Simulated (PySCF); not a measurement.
**Nuclear repulsion and electron count by hand**

System: H₂S₂, charge +1, doublet, geometry from GFN2-xTB (a state made from the parent by changing its charge; the spin is typed, not shown lowest). Level: HF/STO-3G (PySCF). Sums are taken with unrounded values, so a last digit can differ.

Coordinates (Å):

```
atom         x         y         z
----  --------  --------  --------
S1    -0.80956  -0.03765   0.59461
S2     0.80956   0.03765  -0.59461
H3    -1.71863  -0.08127  -0.40515
H4     1.71863   0.08127   0.40515
```

### Question
Work out the nuclear repulsion energy and the numbers of alpha and beta electrons.

### Answer
In atomic units each pair adds Z_i Z_j / r_ij, with r in bohr (1 bohr = 0.529177 Å).
| pair | r (Å) | r (bohr) | Z_i Z_j | term (Eh) |
|---|---|---|---|---|
| S1-S2 | 2.0103 | 3.7990 | 256 | 67.3865 |
| S1-H3 | 1.3520 | 2.5549 | 16 | 6.2626 |
| S1-H4 | 2.5381 | 4.7963 | 16 | 3.3359 |
| S2-H3 | 2.5381 | 4.7963 | 16 | 3.3359 |
| S2-H4 | 1.3520 | 2.5549 | 16 | 6.2626 |
| H3-H4 | 3.5352 | 6.6806 | 1 | 0.1497 |
The sum is 86.7333 Eh; PySCF gives 86.7333 Eh. The atomic numbers add up to 34, so at charge +1 there are 33 electrons; multiplicity 2 means 1 unpaired, so 17 alpha and 16 beta.
